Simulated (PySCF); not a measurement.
Cost against size for one kind of job: PBE0-D3(BJ)/def2-SVP geometry optimisation, gas phase (PySCF); work: geometry optimisation from a GFN2-xTB start shaken at random. Hardware: one thread of an Arm Neoverse V2, on a shared host. Other jobs ran on the host; a repeat could differ by tens of per cent or more. Peak memory is the resident size of the whole Python process, interpreter and libraries included.

| species (SMILES) | atoms | electrons | basis functions | SCF cycles | gradient evaluations | wall time | peak memory |
| --- | --- | --- | --- | --- | --- | --- | --- |
| FB[SiH3] | 7 | 32 | 66 | 29 | 5 | ? | ? |
| C#CC[SiH3] | 10 | 38 | 90 | 41 | 6 | 11 s | 0.38 GiB |
| C=N[SiH2]N | 10 | 40 | 90 | 53 | 8 | 15 s | 0.38 GiB |
| C=C/C=P\P | 11 | 54 | 108 | 53 | 7 | ? | ? |
| FCC/C=N/[SiH3] | 14 | 56 | 128 | 55 | 8 | 39 s | 0.49 GiB |
| FCC/C=N\[SiH3] | 14 | 56 | 128 | 55 | 8 | 48 s | 0.50 GiB |
| C[SiH2][GeH2][CH2]F | 14 | 76 | 137 | 80 | 14 | 1.9 min | 0.53 GiB |
| C[C@H](F)[GeH2][SiH3] | 14 | 76 | 137 | 87 | 16 | 2.2 min | 0.54 GiB |

Problem. Estimate the withheld figures.

Solution. `FB[SiH3]`: 4.5 s, 0.30 GiB; `C=C/C=P\P`: 28 s, 0.44 GiB.

Problem. With all rows, how does the wall time grow with the number of basis functions N?

Solution. A straight line through log(time) against log(N) has slope 4.2 between N = 66 and 137, and the rows scatter about it by a factor of about 1.4 (standard error of the fit). This is a fit to these rows, whose iteration counts differ, not the method's formal scaling.

Problem. Which species took longest, and how many times the shortest run?

Solution. `C[C@H](F)[GeH2][SiH3]`, at 2.2 min: about 29 times the shortest (4.5 s).
